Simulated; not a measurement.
All-electron atom: Hf10+ in [Kr] 4d10 4f11 5s1 5p4 (not the ground configuration).

Method: scalar-relativistic Kohn-Sham, BLYP, spin-polarised, spherical densities, finite nucleus; open shells are filled with parallel spins first (spin-orbit coupling, left out, can overturn this in heavy ions); Fermi nuclear charge, rms radius 5.347 fm; computed with a radial shooting solver on a logarithmic mesh with Libxc functionals.

Energy parts (eV):
total: -409390.51
kinetic: 448515.00
electron-nucleus: -997944.84
Hartree: 148244.23
exchange-correlation: -8204.90

Orbitals (lengths in bohr, moments of r in powers of bohr):
| orbital | occ. | eigenvalue (eV) | <r> | <r^2> |
|---|---|---|---|---|
| 1s up | 1 | -65466.68 | 0.01899 | 0.0004951 |
| 1s down | 1 | -65466.24 | 0.01899 | 0.0004951 |
| 2s up | 1 | -11358.43 | 0.08039 | 0.007642 |
| 2s down | 1 | -11358.13 | 0.08038 | 0.007642 |
| 2p up | 3 | -9999.685 | 0.07172 | 0.006284 |
| 2p down | 3 | -9999.317 | 0.07172 | 0.006284 |
| 3s up | 1 | -2740.386 | 0.2087 | 0.04979 |
| 3s down | 1 | -2738.267 | 0.2086 | 0.04975 |
| 3p up | 3 | -2334.318 | 0.2086 | 0.05042 |
| 3p down | 3 | -2332.165 | 0.2085 | 0.05037 |
| 3d up | 5 | -1852.717 | 0.1890 | 0.04189 |
| 3d down | 5 | -1851.003 | 0.1889 | 0.04183 |
| 4s up | 1 | -705.6871 | 0.4656 | 0.2446 |
| 4s down | 1 | -701.6328 | 0.4657 | 0.2446 |
| 4p up | 3 | -571.3958 | 0.4933 | 0.2766 |
| 4p down | 3 | -567.3992 | 0.4933 | 0.2764 |
| 4d up | 5 | -397.6493 | 0.5253 | 0.3189 |
| 4d down | 5 | -393.5911 | 0.5249 | 0.3183 |
| 4f up | 7 | -203.8878 | 0.5878 | 0.4174 |
| 4f down | 4 | -199.4791 | 0.5864 | 0.4154 |
| 5s up | 1 | -232.3450 | 1.021 | 1.161 |
| 5s down | 0 | -226.9997 | 1.024 | 1.169 |
| 5p up | 3 | -193.1501 | 1.125 | 1.413 |
| 5p down | 1 | -188.0511 | 1.133 | 1.435 |

The highest occupied level is 5p down at -188.05 eV. The configuration is held as typed, so some empty levels lie below it. The electron density at the nucleus is 1.282e+06 e/bohr^3 (large components only). The spin density at the nucleus is 850.4 e/bohr^3 (1s -0.3, 2s 0.3, 3s -14.4, 4s 6.9, 5s 858.0). Summed over all electrons, <r^2> = 17.63 bohr^2, which gives a Langevin (diamagnetic) susceptibility term of -14 x 10^-6 cm^3/mol.

Timing: the calculation behind this took 0.35 s on one thread (processor not recorded).
